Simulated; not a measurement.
One change: `BSC=C` becomes `C=CS`.

PBE0-D4/def2-TZVP geometries, multiplicity 1. Each molecule was computed in one conformer, which needn't be the lowest.

```csv
property,`BSC=C`
size of the dipole moment (ωB97M-V/def2-TZVPP) / D,1.26
HOMO–LUMO gap (PBE0/def2-TZVPP) / eV,5.89
LUMO energy (B3LYP/def2-TZVPP) / eV,-1.56
HOMO energy (ωB97M-V/def2-TZVPP) / eV,-9.34
size of the dipole moment (PBE/def2-TZVPP) / D,1.37
HOMO–LUMO gap (ωB97M-V/def2-TZVPP) / eV,9.92
```

(1) Give the same properties after the change, and the shifts. (Best estimate.)

Answers

(1) Computed: 
```
                                          property  `C=CS`  shift
size of the dipole moment (ωB97M-V/def2-TZVPP) / D    1.14  -0.12
              HOMO–LUMO gap (PBE0/def2-TZVPP) / eV    6.55   0.66
               LUMO energy (B3LYP/def2-TZVPP) / eV   -0.19   1.37
             HOMO energy (ωB97M-V/def2-TZVPP) / eV   -8.64   0.70
    size of the dipole moment (PBE/def2-TZVPP) / D    1.11  -0.26
           HOMO–LUMO gap (ωB97M-V/def2-TZVPP) / eV   10.76   0.84
```

With PBE0 the HOMO rises by 0.74 eV and the LUMO rises by 1.41 eV, so the gap widens by about 0.67 eV. PBE moves the HOMO by 0.84 eV and ωB97M-V by 0.70 eV. Dipoles are sizes alone; their direction can turn.

B3LYP here is the variant with VWN-RPA as its local correlation; programs differ in this.

Positive LUMOs are unbound, so they and the gaps depend on the basis.

Wall-clock times of runs on species here (7 to 9 atoms): PBE0-D4/def2-TZVPP single point (2 runs), 0.75 to 2.6 s each; B97M-V/def2-TZVPP single point (2 runs), 1.8 to 7 s each; PBE0-D4/def2-TZVP relaxation (2 runs), 4.5 to 20 s each; PBE0-D4/def2-TZVP vibrational analysis (2 runs), 20 s to 1.8 min each. They ran on 2 to 4 threads of AMD EPYC 7B13 or Intel Xeon Platinum 8488C. The hosts were shared with other jobs. The program was a development build.
